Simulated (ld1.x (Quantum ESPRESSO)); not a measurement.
## Pseudopotential generation for O (Z = 8): PAW, LDA (PZ), non-relativistic.

| Quantity | Value |
| --- | --- |
| Element | O |
| Generator | ld1.x (Quantum ESPRESSO) 7.5 |
| Type | PAW |
| Functional | LDA (PZ) |
| Relativity | non-relativistic |
| Frozen core | [He] |
| Valence charge | 6 |
| Reference configuration | 2s1.75 2p4.25 |
| Partial waves | 2s (bound): rcut 0.80, rcutus 0.90 bohr; 2s channel at 2.6 Ry: rcut 0.80, rcutus 0.90 bohr; 2p (bound): rcut 0.85, rcutus 1.15 bohr; 2p channel at 1.15 Ry: rcut 0.85, rcutus 1.15 bohr; 3d channel at 0.64 Ry: rcut 1.00, rcutus 1.20 bohr; 3d channel at 2.5 Ry: rcut 1.00, rcutus 1.20 bohr |
| Local potential | all-electron potential smoothed inside 0.85 bohr (lloc = -2) |
| Core correction | a·sin(br)/r model core inside 0.55 bohr |
| Augmentation charge | BESSEL, radius 0.70 bohr |

Calculated quality:

```json
{
 "Cutoffs needed": "50 Ry and 90 Ry (the cutoffs (Ry, on a coarse ladder) from which the occupation-weighted sum of valence levels, in a spherical-Bessel basis at the reference potential, stays within 10 and 1 mRy of its value at 400 Ry)",
 "Ghost test": "no extra level below or beside the all-electron valence levels (s, p, d, f tested) (spherical-Bessel basis up to 400 Ry, 20 bohr box)",
 "Configuration tests": "test run stopped at test 6 of 9 (negative rho)",
 "Lowest eigenvalue of the overlap operator": "0.55 (s channel)"
}
```

Generation and tests took about 1 s on one core of a shared server CPU.
